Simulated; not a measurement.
Reaction (redistribution): `CO[Si](F)(F)S` + `[F][Ga]([F])[SH]` → `F[Si](F)(S)S` + `C[O][Ga]([F])[F]`

Computed with an electronic-structure code on PBE0-D4/def2-TZVP structures; ΔE is electronic, products minus reactants. CCSD(T)/CBS adds triple-zeta CCSD(T) − MP2 to the extrapolated MP2 energy (def2 sets, frozen cores). Functionals use def2-TZVPP. HSE06 is defined as in plane-wave codes. For Ga outer-core shells are correlated without core-valence functions, which leaves a few kJ/mol of doubt a bond. Scalar relativity is left out up to krypton. Each species was taken in one conformer, which may not be the lowest.

| level | ΔE (kJ/mol) | difference from CCSD(T)/CBS |
| --- | --- | --- |
| PBE-D4 | 91.1 | -9.4 |
| PBE0-D4 | 98.5 | -2.0 |
| r2SCAN0-D4 | 104.9 | 4.4 |
| BHLYP-D4 | 109.3 | 8.8 |
| CAM-B3LYP-D4 | 104.8 | 4.3 |
| revPBE | 90.0 | -10.5 |
| BLYP | 97.3 | -3.2 |
| r2SCAN | 99.6 | -0.9 |
| HSE06 | 98.9 | -1.6 |
| BHLYP | 110.9 | 10.4 |
| CCSD/def2-SVP | 95.5 | -5.0 |
| SCS-MP2/def2-TZVPP | 96.5 | -4.0 |
| CCSD/def2-TZVPP | 101.6 | 1.1 |
| HF/def2-QZVPP | 116.3 | 15.8 |
| SCS-MP2/def2-QZVPP | 97.2 | -3.3 |
| MP2/CBS(def2) | 97.1 | -3.4 |
| CCSD(T)/CBS | 100.5 | 0 |

Largest T1 diagnostic among the species: 0.014.

From PBE to PBE0 (25 % exact exchange), in def2-TZVPP and without D4, ΔE moves by +7.3 kJ/mol. In def2-TZVPP, CCSD(T) changes the Hartree–Fock value by −18.0 kJ/mol (the triples alone add −3.0 kJ/mol) and MP2 changes it by −21.4 kJ/mol.

CCSD(T)/CBS has its own doubt, a few kJ/mol and more with outer-core shells, so smaller differences from it don't rank the levels.

Wall times of runs on species here (5 to 10 atoms): PBE-D4/def2-TZVPP single point (4 runs), 1.7 to 7 s each; CAM-B3LYP-D4/def2-TZVPP single point (4 runs), 2.4 to 9 s each; MP2/def2-QZVPP single point (4 runs), 10 to 46 s each; PBE0-D4/def2-TZVP vibrational analysis (4 runs), 53 s to 5.2 min each. They ran on 2 to 4 threads of Arm Neoverse N1 or Arm Neoverse V2 (where recorded). Some hosts were shared, and the program was a development build.
